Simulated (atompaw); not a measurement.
## A failed generation for actinium (Ac)

Input:

```
Ac 89
GGA-PBE scalarrelativistic loggrid 2001 logderivrange -5 5 251
7 7 6 5 0 0
7 0 1.5
7 1 0
6 2 1
5 3 0
0 0 0
c
c
c
c
c
v
v
c
c
c
c
v
v
c
c
c
v
c
v
3
3.00 2.40 2.90 2.55
n
n
y
0.05
n
y
3.6
n
custom rrkj gramschmidtortho sinc
4 1 vpsmatchnc
2.75
3.00
2.90
3.00
3.00
3.00
3.00
3.00
PWSCFOUT
UPFDX 0.0125d0 UPFXMIN -7.d0 UPFZMESH 89.d0
END
```

```bash
atompaw < Ac.input > Ac.log
```

End of the output:

```
    6        3.05879158E+00
    7        8.24510256E+00
    8        7.06167961E+03

The overlap operator has at least one negative eigenvalue!
It might be not positive definite...
Program is stopping.
This probably means that your projectors are too similar
or that your PAW basis is incomplete.
Advice: try to change your input parameters (f.i. : reference energies).
```

Q: Why did it fail, and what change makes it run?

A: The run stopped because the overlap operator built from these waves and projectors is not positive definite. A run that differs only in the following succeeds: local potential bessel scheme, radius 2.90 bohr. Other answers can fit too; this one was computed.

Cost: of two timed runs behind this (1 unconverged or failed), the shorter lasted 9.2 s of wall time and the longer 10 s, on one thread (processor not recorded).
